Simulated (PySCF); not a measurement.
An unknown shows these calculated signals:

1H NMR (600 MHz, computed): δ 6.32 (m, 1H), 6.21 (m, 1H), 6.12 (m, 1H), 6.05 (m, 1H), 5.83 (m, 1H), 2.86 (sept, 1H), 1.37 (d, 6H).

13C{1H} NMR (computed): δ 136.2 (CH2), 129.1 (CH), 126.4 (CH), 125.8 (CH), 119.0 (C), 108.2 (C), 99.9 (C), 86.5 (C), 25.7 (CH3), 25.0 (CH).

Calculated, not measured (PySCF 2.14): GIAO PBE0/pcSseg-1 shieldings, GFN2-xTB geometry. Fast rotation and ring inversion assumed for equivalent nuclei, in vacuum, non-relativistic Hamiltonian, single conformer.

References, each an isolated molecule treated in the same way: TMS for 1H (σref 31.72) and 13C (σref 186.93).

**Question.** Which of these does the molecule contain: a non-aromatic C=C double bond, a (CH3)2CH unit, a carboxylic acid, an ester, a nitrile, a C≡C triple bond?

**Answer.** 
- A non-aromatic C=C double bond: yes.
- A (CH3)2CH unit: yes (δC 25.7, 25.0; δH 1.37 (d), 2.86 (sept)).
- A carboxylic acid: no.
- An ester: no.
- A nitrile: no.
- A C≡C triple bond: yes (δC 108.2, 99.9).

The data belong to SMILES C=CC#C/C=C\C#CC(C)C, C$_{11}$H$_{12}$; they needn't prove each group on their own.

Carbon signals by region: 6 in the sp2 and nitrile region (100–160 ppm), 2 at 50–100 ppm, 2 below 50 ppm.

Shifts are as computed. Against solution values, carbons near 30 ppm lie about +3 ppm off and those near 130 ppm about +5 ppm. Of 1211 compounds with measured shifts, 218 miss one by over three times the rms of a fit or turn the order of signals round; such compounds aren't used in these exercises. No couplings were computed; multiplicities are counted from neighbouring protons, with m where these are inequivalent, close in shift, in a saturated or five-membered ring or joined by F or P, and br s for small geminal =CH2 splittings.

The PBE0/pcSseg-1 NMR shielding run behind this (23 atoms in its input) needed 62 s of wall time on one thread (processor not recorded).
